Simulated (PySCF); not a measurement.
One of the candidates below gave these computed data.

All candidates are C7H8N2.

| technique | computed result |
| --- | --- |
| UV, first state | lowest singlet excitation: 4.11 eV (301 nm, f = 0.046) [TDDFT PBE0/def2-SVPD] |
| Rotational structure | rotational constants A, B, C: 3.653, 1.151, 0.876 GHz [GFN2-xTB] |
| 13C NMR | chemical shifts (computed TMS as zero) by class: 171.8 (1 C), 153.2 (1 C), 139.1 (1 C), 135.4 (1 C), 119.7 (1 C), 119.2 (1 C), 115.6 (1 C) ppm [GIAO PBE0/pcSseg-1] |
| Dipole | 4.22 D [PBE0/def2-SVPD] |
| 1H NMR | chemical shifts (computed TMS as zero) by class: 11.66 (1 H), 8.30 (1 H), 7.54 (1 H), 7.15 (1 H), 6.76 (1 H), 6.63 (1 H), 3.54 (2 H) ppm [GIAO PBE0/pcSseg-1] |
| Triplet | lowest triplet excitation (Tamm–Dancoff): 3.14 eV [TDA PBE0/def2-SVPD] |
| NMR, other nuclei | isotropic shieldings of nuclei other than C and H, by class: -73 (1 N), 191 (1 N) ppm [GIAO PBE0/pcSseg-1] |
| Polarisability | 100.5 au [PBE0/def2-SVPD] |
| UV, strongest line | among the 6 lowest singlet transitions: S5 at 5.79 eV (214 nm, f = 0.655) [TDDFT PBE0/def2-SVPD] |

The electronic properties come from PySCF, for the isolated species, density fitting. Levels stand in brackets. Isolated species at its GFN2-xTB geometry (one conformer only). Each NMR value is the plain mean over a class of atoms that symmetry, rotation or inversion makes alike.

Task: Which candidate is it?
A. `C/N=C/c1ccccn1`
B. `[H]/N=C\c1cccc(N)c1`
C. `[H]/N=C\Cc1ccccn1`

Result: B. It is `[H]/N=C\c1cccc(N)c1`. Numbering: `[H]/[N:1]=[CH:2]\[c:3]1[cH:4][cH:5][cH:6][c:7]([NH2:8])[cH:9]1`. Its formula, C7H8N2, gives 5 degrees of unsaturation: 1 ring and 4 π bonds in the structure found (Kekulé form). 7 carbons fall into 7 classes; from least to most shielded: imine carbon [C2] (171.8 ppm), aromatic carbon bearing nitrogen [C7] (153.2 ppm), substituted aromatic carbon [C3] (139.1 ppm), aromatic CH carbon [C5] (135.4 ppm), aromatic CH carbon [C9] (119.7 ppm), aromatic CH carbon [C6] (119.2 ppm), aromatic CH carbon [C4] (115.6 ppm). Hydrogen classes from least to most shielded: 1 H on an imine nitrogen, N1 (11.66 ppm), 1 H on an imine carbon, C2 (8.30 ppm), 1 H on an aromatic CH carbon, C5 (7.54 ppm), 1 H on an aromatic CH carbon, C4 (7.15 ppm), 1 H on an aromatic CH carbon, C6 (6.76 ppm), 1 H on an aromatic CH carbon, C9 (6.63 ppm), 2 H on an aniline-type nitrogen, N8 (3.54 ppm). The other shieldings belong to: -73 ppm, imine nitrogen [N1]; 191 ppm, aniline-type nitrogen [N8]. S1 is mainly HOMO→LUMO (weight 0.93); the largest Löwdin shares of the orbital it empties are 0.27 on the aniline-type nitrogen, 0.18 on an aromatic CH carbon, 0.13 on the aromatic carbon bearing nitrogen and 0.12 on an aromatic CH carbon, of the orbital it fills 0.20 on the imine nitrogen, 0.17 on the imine carbon, 0.13 on the substituted aromatic carbon and 0.12 on an aromatic CH carbon. By its constants the optimised geometry is an asymmetric top.

The others, at the same levels:
- `[H]/N=C\Cc1ccccn1` fails: its computed 13C shifts are 174.9 (1 C), 161.9 (1 C), 155.9 (1 C), 142.9 (1 C), 128.7 (1 C), 126.3 (1 C), 59.5 (1 C) ppm, 1H shifts are 10.69 (1 H), 8.95 (1 H), 7.94 (1 H), 7.83 (1 H), 7.36 (1 H), 7.30 (1 H), 3.61 (2 H) ppm and rotational constant A is 4.057 GHz (against 3.653 GHz).
- `C/N=C/c1ccccn1` fails: its computed 13C shifts are 169.8 (1 C), 160.5 (1 C), 154.8 (1 C), 141.8 (1 C), 129.3 (1 C), 127.6 (1 C), 51.8 (1 C) ppm, 1H shifts are 8.95 (1 H), 8.60 (1 H), 8.56 (1 H), 8.01 (1 H), 7.37 (1 H), 4.00 (3 H) ppm and lowest triplet excitation (Tamm–Dancoff) is 3.43 eV (against 3.14 eV).

Each candidate is one conformer, not necessarily the lowest. Dipoles, sizes and rotational constants follow the conformer. The torsions of the flexible species, by atom-mapped SMILES:
- `[H]/[N:1]=[CH:2]\[c:3]1[cH:4][cH:5][cH:6][c:7]([NH2:8])[cH:9]1`: N1–C2–C3–C4 0°, H–N8–C7–C6 163°, H–N8–C7–C6 21°
- `[H]/[N:1]=[CH:2]\[CH2:3][c:4]1[cH:5][cH:6][cH:7][cH:8][n:9]1`: N1–C2–C3–C4 -118°, C2–C3–C4–C5 87°
- `[CH3:1]/[N:2]=[CH:3]/[c:4]1[cH:5][cH:6][cH:7][cH:8][n:9]1`: N2–C3–C4–C5 -1°

Wall time of the runs with 17 atoms in the input: PBE0/pcSseg-1 NMR shielding (3 runs), 27 to 33 s each; TDDFT PBE0/def2-SVPD (2 runs), 48 to 53 s each. They ran on one thread of Intel Xeon Platinum 8375C (where recorded). Each time covers all that its run computed. Some hosts were shared with other jobs, which can slow a run.
